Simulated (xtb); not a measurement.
C3H7O (SMILES C[CH]CO), doublet, at a GFN2-xTB geometry.

Input for xtb:
```
$ xtb mol.xyz --gfn 1 --uhf 1 --json

# file mol.xyz
11

C     -1.89223601    -0.24806103     0.13597528
C     -0.54241439     0.34178157     0.24412449
C      0.62947001    -0.25810594    -0.42893963
O      1.86541480     0.25467953     0.01563737
H     -1.84030574    -1.27945500    -0.20679639
H     -2.41001552    -0.21770240     1.09700624
H     -2.51798949     0.31056854    -0.57048766
H     -0.42574496     1.31068765     0.69919261
H      0.60646553    -1.35835618    -0.31618966
H      0.62082017    -0.05639144    -1.51388513
H      1.87453379     0.23952489     0.97910034
```

**Question.** What total energy does GFN1-xTB in xtb 6.7.1 give?

**Answer.** -14.7363 Eh

**Question.** What Mulliken partial charges in atom order does GFN1-xTB give?

**Answer.** C1 -0.07, C2 -0.12, C3 0.21, O4 -0.56, H5 0.03, H6 0.04, H7 0.04, H8 0.04, H9 0.01, H10 0.04, H11 0.33

**Question.** What is the computed dipole moment (GFN1-xTB)?

**Answer.** 2.48 D
